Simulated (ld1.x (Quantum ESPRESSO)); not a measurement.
## Plane-wave convergence, TM potential for Np

```json
{
  "Element": "Np (Z = 93)",
  "Generator": "ld1.x (Quantum ESPRESSO) 7.5",
  "Type": "norm-conserving Troullier–Martins (Kleinman–Bylander form)",
  "Functional": "LDA (PZ)",
  "Relativity": "scalar-relativistic",
  "Frozen core": "[Xe] 4f14 5d10",
  "Valence charge": "15",
  "Reference configuration": "5f4 6s2 6p6 6d0 7s0 7p0 (charge +3)",
  "Partial waves": "6s (bound): rc 2.40 bohr; 6p (bound): rc 2.70 bohr; 6d (bound, empty): rc 2.65 bohr; 5f (bound): rc 1.35 bohr",
  "Local potential": "all-electron potential smoothed inside 1.15 bohr (lloc = -2)",
  "Core correction": "Bessel-smoothed model core, default radius (core density twice the valence density)"
}
```

The pseudo-atom Hamiltonian at the reference potential is diagonalised in spherical Bessel functions j_l(qr) that vanish at 20 bohr, with q² up to the cutoff. All-electron valence levels (Ry): 6s -5.3863, 7s -1.6418, 6p -3.4464, 7p -1.1774, 6d -1.6715, 5f -2.0074.

Task: How do the lowest levels (Ry) of each channel move with the cutoff, and are there ghosts?

Result:

```csv
cutoff (Ry),s #1,s #2,s #3,p #1,p #2,p #3,p #4,d #1,d #2,f #1,Σ f·Δε (mRy)
8,-5.3635,-2.0044,-0.9479,-3.4347,-1.1886,-0.6065,-0.3734,-1.6625,-0.7108,-0.7982,4952.0
18,-5.3916,-4.9019,-1.5720,-3.4459,-1.2303,-0.6355,-0.3930,-1.6713,-0.7166,-0.9697,4164.2
40,-8.6472,-5.3863,-1.6527,-3.4464,-2.3057,-1.1258,-0.5827,-1.6715,-0.7180,-1.4178,2358.2
60,-8.8290,-5.3863,-1.6591,-3.4464,-2.7085,-1.1443,-0.5883,-1.6715,-0.7185,-1.7646,970.9
110,-8.8331,-5.3863,-1.6594,-3.4464,-2.7309,-1.1452,-0.5886,-1.6715,-0.7186,-2.0034,15.9
180,-8.8335,-5.3863,-1.6594,-3.4464,-2.7314,-1.1452,-0.5886,-1.6715,-0.7186,-2.0073,0.2
400,-8.8335,-5.3863,-1.6594,-3.4464,-2.7314,-1.1452,-0.5886,-1.6715,-0.7186,-2.0073,0.0
```

Result: ghost states, extra bound levels that the all-electron valence spectrum of the same l lacks: s at -120.2 eV, p at -37.2 eV (a true bound ghost makes a file unfit for plane-wave use); 10 mRy is reached at 120 Ry and 1 mRy at 140 Ry.

5 of 9 tests not solved or not reliable.

Run time: the run behind this took 4 s of wall time on one thread (processor not recorded).
